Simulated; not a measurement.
Geometry (Å), basis def2-TZVPD:
```xyz
3

F     -1.17644    -0.00569    -0.08250
B      0.14184     0.35972     0.20792
O      1.23484    -0.21843    -0.03714
```

Output of a run of the program:

```
WARN dft: RAYON_NUM_THREADS=1 ignored (pool sized by the plan → 1); use --threads N
Functional definition: HSE06
integrals: 0.03 GiB planned
546 factors; their error is unknown
integrals: 0.06 GiB planned
47 factors; integrals over basis functions are off by at most 4.1e-5 eV
mean field: 0.38 GiB planned
mean field evaluation 1: about -5434.9705 eV, gradient 3.2e1 eV
mean field evaluation 2: about -5421.3626 eV, gradient 7.2e1 eV
mean field evaluation 4: about -5438.6362 eV, gradient 3.3e0 eV
mean field evaluation 8: about -5438.6789 eV, gradient 7.4e-2 eV
mean field evaluation 16: about -5438.6963 eV, gradient 6.2e-5 eV
mean field -5438.69631228 eV, -199.8684029957 hartree, gradient 1.5e-5 eV, S^2 0.754241; 0 other end points of the search recorded, 0 dependent functions left out
the calculation of the forces begins
reference -5438.69635456 eV, -199.8684045491 hartree; 12, 11 occupied and 105, 106 virtual orbitals, 546 factors
Total energy: -5438.69635456 eV, -199.8684045491 hartree
Atom 0 at    -1.176440    -0.005685    -0.082497 Å, force     0.346708     0.211648     0.140093 eV/Å
Atom 1 at     0.141840     0.359720     0.207920 Å, force    -0.173021    -0.442881    -0.255879 eV/Å
Atom 2 at     1.234845    -0.218429    -0.037141 Å, force    -0.173686     0.231233     0.115786 eV/Å
Dipole moment:    -0.420567    -0.189393    -0.132804 e Å
```

Q: Write an input that produces this run.

A: Several could match; the one computed here: 
Input:
```yaml
crystal:
  periodic: [false, false, false]
  atoms:
    - {symbol: F, position_ang: [-1.17643994, -0.00568529, -0.08249748]}
    - {symbol: B, position_ang: [0.14184000, 0.35971988, 0.20792032]}
    - {symbol: O, position_ang: [1.23484493, -0.21842897, -0.03714054]}
basis:
  gaussian:
    orbitals: def2-TZVPD
hamiltonian:
  xc: {name: HSE06}
total_charge: -1
magnetization: {spin_polarized: true, initial_magnetization: 1}
output: {forces: true}
```
